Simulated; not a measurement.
Results of a calculation; reference values are marked as such.
Ionisation ladder of protactinium, from Pa XXIII to Pa XLIV. Each ion is in the ground configuration listed by NIST, and IE = E(next ion) - E(this ion). Code: a radial shooting solver on a logarithmic mesh with Libxc functionals. Model: non-relativistic Kohn-Sham, TPSS, spin-polarised, spherical densities, point nucleus; open shells are filled with parallel spins first (spin-orbit coupling, left out, can overturn this in heavy ions); meta-GGA in the generalised Kohn-Sham scheme; relativity is left out, which matters for an element this heavy.

species              configuration  IE, Delta-SCF (eV)  -e(HOMO) (eV)     HOMO  <r> HOMO (bohr)
Pa XXIII             [Xe] 4f14 5d1                   ?         530.22    5d up            0.785
Pa XXIV                  [Xe] 4f14              667.09         652.32       5p            0.737
Pa XXV      [Kr] 4d10 4f14 5s2 5p5              696.57         681.85  5p down            0.731
Pa XXVI     [Kr] 4d10 4f14 5s2 5p4              725.69         711.22  5p down            0.726
Pa XXVII    [Kr] 4d10 4f14 5s2 5p3                   ?         748.70    5p up            0.720
Pa XXVIII   [Kr] 4d10 4f14 5s2 5p2              794.35         779.18    5p up            0.715
Pa XXIX     [Kr] 4d10 4f14 5s2 5p1              824.37         809.46    5p up            0.710
Pa XXX          [Kr] 4d10 4f14 5s2              908.99         893.68       5s            0.690
Pa XXXI         [Kr] 4d10 4f14 5s1              943.43         927.97    5s up            0.686
Pa XXXII            [Kr] 4d10 4f14              1243.6         1213.0       4f            0.342
Pa XXXIII           [Kr] 4d10 4f13              1305.4         1274.3  4f down            0.338
Pa XXXIV            [Kr] 4d10 4f12                   ?         1336.7  4f down            0.335
Pa XXXV             [Kr] 4d10 4f11              1432.0         1399.9  4f down            0.331
Pa XXXVI            [Kr] 4d10 4f10              1496.6         1464.1  4f down            0.328
Pa XXXVII            [Kr] 4d10 4f9              1562.2         1529.3  4f down            0.325
Pa XXXVIII           [Kr] 4d10 4f8              1628.6         1595.3  4f down            0.322
Pa XXXIX             [Kr] 4d10 4f7              1713.8         1679.4    4f up            0.317
Pa XL                [Kr] 4d10 4f6              1783.2         1748.4    4f up            0.314
Pa XLI               [Kr] 4d10 4f5              1853.6         1818.3    4f up            0.311
Pa XLII              [Kr] 4d10 4f4                   ?         1889.0    4f up            0.309
Pa XLIII             [Kr] 4d10 4f3              1996.9         1960.7    4f up            0.306
Pa XLIV              [Kr] 4d10 4f2              2069.8         2033.2    4f up            0.303

Estimate the withheld Delta-SCF values.

Answer. Pa XXIII: 544.23 eV (NIST 546); Pa XXVII: 763.94 eV (NIST 790); Pa XXXIV: 1368.2 eV (NIST 1300); Pa XLII: 1924.8 eV (NIST 1910).

Cost: 23 timed runs behind this needed 0.2 to 0.31 s of wall time each (median 0.25 s), on one thread (processor not recorded).
